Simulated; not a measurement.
The thallium ion Tl3+, 78 electrons, occupied as [Xe] 4f14 5d10.

All-electron calculation, Dirac Kohn-Sham, PBE, spin-unpolarised, spherical densities, point nucleus. Program: a radial shooting solver on a logarithmic mesh with Libxc functionals.

Energy parts (eV):
part                       energy
total                  -552031.79
kinetic                 639955.96
electron-nucleus      -1392954.03
Hartree                 211337.94
exchange-correlation    -10371.66

Orbitals (lengths in bohr, moments of r in powers of bohr; r(90%) holds 90 % of the orbital's charge):
orbital  occ.  eigenvalue (eV)  r(90%)   <1/r>       <r^4>  small-component weight
1s1/2       2        -85520.14  0.0299   99.55   3.753e-07                9.53e-02
2s1/2       2        -15237.49   0.107   24.56  0.00005410                2.19e-02
2p1/2       2        -14625.08  0.0934   24.49  0.00003200                2.20e-02
2p3/2       4        -12559.05   0.105   19.69  0.00005093                1.94e-02
3s1/2       2        -3658.958   0.261   9.006    0.001958                7.36e-03
3p1/2       2        -3383.404   0.252   8.913    0.001701                7.30e-03
3p3/2       4        -2924.080   0.275   7.658    0.002394                6.55e-03
3d3/2       4        -2470.586   0.248   7.557    0.001576                6.44e-03
3d5/2       6        -2372.522   0.254   7.276    0.001745                6.24e-03
4s1/2       2        -839.4514   0.562   3.819     0.04327                2.52e-03
4p1/2       2        -720.8217   0.571   3.708     0.04585                2.42e-03
4p3/2       4        -609.1501   0.620   3.274     0.06370                2.13e-03
4d3/2       4        -415.8857   0.646   3.075     0.07442                1.93e-03
4d5/2       6        -395.0557   0.662   2.976     0.08212                1.86e-03
4f5/2       6        -145.6121   0.740   2.625      0.1336                1.49e-03
4f7/2       8        -141.0127   0.750   2.587      0.1414                1.46e-03
5s1/2       2        -159.9868    1.25   1.571       1.078                6.61e-04
5p1/2       2        -120.2256    1.36   1.446       1.486                5.74e-04
5p3/2       4        -100.0015    1.50   1.287       2.179                4.84e-04
5d3/2       4         -45.6868    1.99  0.9956       6.722                3.00e-04
5d5/2       6         -43.3796    2.06  0.9594       7.709                2.81e-04

The highest occupied level is 5d5/2 at -43.380 eV. For comparison, the ionisation energy in NIST's Atomic Spectra Database is 51.14 eV (measured). In exact Kohn-Sham theory the highest level is minus the ionisation energy, but local and semilocal functionals leave it too shallow, through self-interaction and a potential that decays too fast; potentials with the right tail come closer. The density falls to 0.001 e/bohr^3 at r = 3.21 bohr.

The run behind this took 0.23 s on one thread (processor not recorded).
